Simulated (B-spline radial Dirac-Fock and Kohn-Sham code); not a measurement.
**Form factor and incoherent scattering function of Db⁸¹⁺**

System: Db⁸¹⁺ in the configuration [Ar] 3d6 (predicted ground configuration).

Level of theory: Dirac-Fock orbitals of the configuration average with a finite nucleus; a B-spline atomic structure program. f₀ is the Fourier transform of the spherical electron density, S the Waller-Hartree incoherent function, and s = sin θ/λ. The electron scattering factor follows from the Mott-Bethe formula f_e = 0.023934 Å⁻¹·(Z − f₀)/s².

```tsv
s (Å⁻¹)	f₀	S	f_e (Å)
0	24.000	0.000	–
0.04	23.997	0.003	1211.701
0.05	23.996	0.004	775.504
0.06	23.994	0.006	538.557
0.07	23.991	0.008	395.686
0.09	23.986	0.013	239.382
0.11	23.979	0.020	160.261
0.13	23.970	0.028	114.755
0.16	23.955	0.042	75.771
0.2	23.930	0.065	48.508
0.24	23.899	0.094	33.699
0.3	23.843	0.146	21.582
0.36	23.774	0.210	15.000
0.44	23.664	0.312	10.055
0.54	23.496	0.466	6.690
0.67	23.231	0.709	4.360
0.82	22.861	1.046	2.924
1	22.334	1.520	1.979
1.22	21.581	2.189	1.341
1.5	20.479	3.146	0.899
1.83	19.032	4.369	0.614
2.24	17.119	5.937	0.419
2.74	14.792	7.790	0.288
```

f₀ starts at the number of electrons, 24. The sum of ⟨r²⟩ over the electrons is 0.2379 bohr². For an ion f_e diverges as s goes to zero, because of the net charge.

Values without a named source are computed, but for edge energies of neutral atoms, which are taken from tables.
